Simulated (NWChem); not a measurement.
```
              SMILES         formula       geometry optimised at
-  -----------------  --------------  --------------------------
A   [O]([MgH])[SiH3]         MgSiH4O  B3LYP/6-31G* (spherical d)
B        [F][Sn][Cl]  SnClF, singlet               PBE0/def2-SVP
C  [SiH3][O][Mg][Cl]       MgSiH3OCl  B3LYP/6-31G* (spherical d)
D             F[C]Cl   CClF, singlet               PBE0/def2-SVP
```

Rank by static isotropic polarisability, lowest first, as NWChem gives it at PBE/def2-SVPD; def2 core potentials past Kr. Flexible species stand in one conformer each, which need not be the lowest.

D (30.9 bohr³), B (55.7 bohr³), A (61.4 bohr³), C (68.6 bohr³)
